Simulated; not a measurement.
Question: Name a neutral molecule of B, C, O, S and H with HOMO energy (PBE/def2-TZVPP) between -6.65 and -6.35 eV and size of the dipole moment (B3LYP/def2-TZVPP) between 1.60 and 1.90 D (PBE0-D4/def2-TZVP geometry).

Answer: `BSC(O)OC` (-6.49 eV, 1.70 D); `OC1CBS1` (-6.44 eV, 1.74 D). Other molecules can fit too; these were computed, each in one conformer that needn't be the lowest.

B3LYP here is the variant with VWN-RPA as its local correlation; programs differ in this.

Wall-clock times of runs on species here: PBE0-D4/def2-TZVP relaxation (2 runs), 26 to 30 s each. They ran on 2 to 4 threads of AMD EPYC 7R13 or Arm Neoverse V1, plus one NVIDIA H100 GPU for one of the runs. Shared hosts and GPUs; development build.
